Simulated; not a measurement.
The lawrencium ion Lr3+, configuration [Xe] 4f14 5d10 5f14 6s1.5 6p6 6d0.5 (fractional occupations, a model configuration).

Calculated with a radial shooting solver on a logarithmic mesh with Libxc functionals: scalar-relativistic Kohn-Sham, HCTH/407, spin-polarised, spherical densities, point nucleus; open shells are filled with parallel spins first (spin-orbit coupling, left out, can overturn this in heavy ions).

Energy parts (eV):
| part | energy |
|---|---|
| total | -1022176.28 |
| kinetic | 1280453.95 |
| electron-nucleus | -2657397.11 |
| Hartree | 371109.16 |
| exchange-correlation | -16342.28 |

Orbitals (lengths in bohr, moments of r in powers of bohr):
| orbital | occ. | eigenvalue (eV) | <1/r> | <r^4> |
|---|---|---|---|---|
| 1s up | 1 | -154336.7 | 154.7 | 1.033e-07 |
| 1s down | 1 | -154336.6 | 154.7 | 1.033e-07 |
| 2s up | 1 | -30238.91 | 36.46 | 0.00001330 |
| 2s down | 1 | -30238.86 | 36.46 | 0.00001330 |
| 2p up | 3 | -23874.81 | 27.99 | 0.00001403 |
| 2p down | 3 | -23874.76 | 27.99 | 0.00001403 |
| 3s up | 1 | -7922.929 | 13.22 | 0.0004691 |
| 3s down | 1 | -7922.896 | 13.22 | 0.0004691 |
| 3p up | 3 | -6202.523 | 10.90 | 0.0006253 |
| 3p down | 3 | -6202.490 | 10.90 | 0.0006253 |
| 3d up | 5 | -4985.959 | 9.957 | 0.0004919 |
| 3d down | 5 | -4985.922 | 9.957 | 0.0004919 |
| 4s up | 1 | -2167.867 | 5.792 | 0.008978 |
| 4s down | 1 | -2167.814 | 5.792 | 0.008978 |
| 4p up | 3 | -1609.474 | 4.891 | 0.01347 |
| 4p down | 3 | -1609.414 | 4.891 | 0.01347 |
| 4d up | 5 | -1145.574 | 4.406 | 0.01644 |
| 4d down | 5 | -1145.507 | 4.406 | 0.01643 |
| 4f up | 7 | -685.1986 | 4.066 | 0.01609 |
| 4f down | 7 | -685.1355 | 4.066 | 0.01608 |
| 5s up | 1 | -529.8499 | 2.699 | 0.1414 |
| 5s down | 1 | -529.7474 | 2.699 | 0.1413 |
| 5p up | 3 | -349.1893 | 2.262 | 0.2472 |
| 5p down | 3 | -349.0804 | 2.263 | 0.2469 |
| 5d up | 5 | -187.8268 | 1.906 | 0.4653 |
| 5d down | 5 | -187.6500 | 1.908 | 0.4638 |
| 6s up | 1 | -100.0576 | 1.149 | 3.245 |
| 6s down | 0.5 | -99.4384 | 1.151 | 3.242 |
| 6p up | 3 | -57.7842 | 0.8816 | 8.570 |
| 6p down | 3 | -57.1316 | 0.8799 | 8.796 |
| 5f up | 7 | -40.9410 | 1.367 | 2.487 |
| 5f down | 7 | -40.5564 | 1.370 | 2.502 |
| 6d up | 0.5 | -24.7875 | 0.5772 | 48.24 |
| 6d down | 0 | -24.6956 | 0.5662 | 45.46 |

The highest occupied level is 6d up at -24.788 eV. Summed over all electrons, <r^2> = 47.41 bohr^2, which gives a Langevin (diamagnetic) susceptibility term of -37.5 x 10^-6 cm^3/mol. Spin moment in Bohr magnetons: 1.

Time and hardware: the run behind this needed 0.45 s of wall time on one thread (processor not recorded).
